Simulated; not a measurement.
H4Al2Cl4N2, singlet, at a GFN2-xTB geometry (such geometries of metal compounds can be far from the true shape); PBE-D3BJ/6-31G.

The input:
Input:
```yaml
crystal:
  periodic: [false, false, false]
  atoms:
    - {symbol: Al, position_ang: [1.40360769, -0.05099675, -0.00351083]}
    - {symbol: Al, position_ang: [-1.40345705, 0.05111296, 0.02057478]}
    - {symbol: N, position_ang: [0.05092467, 1.39002055, 0.04211067]}
    - {symbol: H, position_ang: [0.06737732, 2.02949774, -0.75144030]}
    - {symbol: H, position_ang: [0.07950776, 1.97980361, 0.87298077]}
    - {symbol: Cl, position_ang: [2.36981653, -0.07336495, 1.78020033]}
    - {symbol: Cl, position_ang: [2.22593445, -0.09407221, -1.85641160]}
    - {symbol: N, position_ang: [-0.05000619, -1.38931201, 0.06192980]}
    - {symbol: H, position_ang: [-0.08038873, -2.03953521, -0.72242445]}
    - {symbol: H, position_ang: [-0.06384576, -1.96772137, 0.90113016]}
    - {symbol: Cl, position_ang: [-2.33802841, 0.09788747, 1.82059530]}
    - {symbol: Cl, position_ang: [-2.25837189, 0.06904878, -1.81793466]}
basis:
  gaussian:
    orbitals: 6-31G
hamiltonian:
  xc: pbe
  dispersion: d3bj
```

Problem. Predict the main parts of the log of this run.

Solution. 
```
Functional definition: PBE
1232 factors; integrals over basis functions are off by at most 1.7e-4 eV
mean field evaluation 1: about -66288.8253 eV, gradient 8.3e1 eV
mean field evaluation 2: about -66258.4188 eV, gradient 1.3e2 eV
mean field evaluation 4: about -66303.0328 eV, gradient 6.9e0 eV
mean field evaluation 8: about -66303.1739 eV, gradient 5.9e-2 eV
mean field evaluation 16: about -66303.1739 eV, gradient 1.1e-5 eV
mean field -66303.17388897 eV, -2436.5966985144 hartree, gradient 1.1e-5 eV, S^2 0.000000; 0 other end points of the search recorded, 0 dependent functions left out
reference -66303.17394365 eV, -2436.5967005236 hartree; 56, 56 occupied and 48, 48 virtual orbitals, 1232 factors
Total energy: -66303.67820325 eV, -2436.6152317220 hartree
```
